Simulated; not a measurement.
The numbers below are computed, except where a source is named.
Problem. Coulomb parameter of the 4f shell of the gadolinium ion Gd2+ in the model configuration [Xe] 4f7 5d1, as a second difference U = [E(n + 0.25) + E(n - 0.25) - 2 E(n)] / (0.25)^2 with all orbitals relaxed. "Bare": the charge of the atom changes with n. "Screened": the 5d shell takes up the change at fixed total charge, which measures U(4f,4f) + U(5d,5d) - 2 U(4f,5d). Code: a radial shooting solver on a logarithmic mesh with Libxc functionals. Model: Dirac Kohn-Sham, PBEsol, spin-unpolarised, spherical densities, point nucleus; open shells are shared between the two j in proportion to 2j + 1. Estimate both.

Solution. U(bare) = 16.879 eV, U(screened by 5d) = 4.829 eV.

Timing: 5 timed runs behind this needed 0.17 to 0.18 s of wall time each (median 0.17 s), on one thread (processor not recorded).
